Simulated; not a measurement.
Relaxation of C$_{2}$H$_{3}$OSi (7 atoms, charge 1, multiplicity 1), to a largest force component of 0.02 eV/Å in at most 50 steps.

These are results of an electronic-structure code, RKS PBE-D4/def2-SVP, not measurements.

```xyz
7
Properties=species:S:1:pos:R:3
C -0.653 1.007 -0.366
Si 0.654 0.267 0.555
C 0.345 -1.530 0.048
O 0.043 -2.535 -0.341
H -0.843 2.072 -0.361
H -1.331 0.431 -0.987
H 1.785 0.289 1.452
```

Task: Where does it end, and by what steps?

Result: The forces met the threshold. Limits of this set-up: the dipole of an ion depends on the origin. After 7 steps the energy has fallen by 0.146 eV; O4 moved furthest, 0.25 Å.

```tsv
step	energy less start (eV)	largest force component (eV/Å)	accepted
0	0.0000	2.221	yes
1	-0.1162	0.510	yes
2	-0.1400	0.292	yes
3	-0.1391	0.249	no
4	-0.1432	0.054	yes
5	-0.1453	0.078	yes
6	-0.1456	0.076	yes
7	-0.1458	0.005	yes
```

```xyz
7
Properties=species:S:1:pos:R:3
C -0.660 1.067 -0.364
Si 0.567 0.185 0.475
C 0.346 -1.633 0.033
O 0.182 -2.721 -0.257
H -0.749 2.165 -0.271
H -1.395 0.568 -1.018
H 1.707 0.370 1.403
```

Time of the run: 27 s on 1 CPU thread of a shared host.
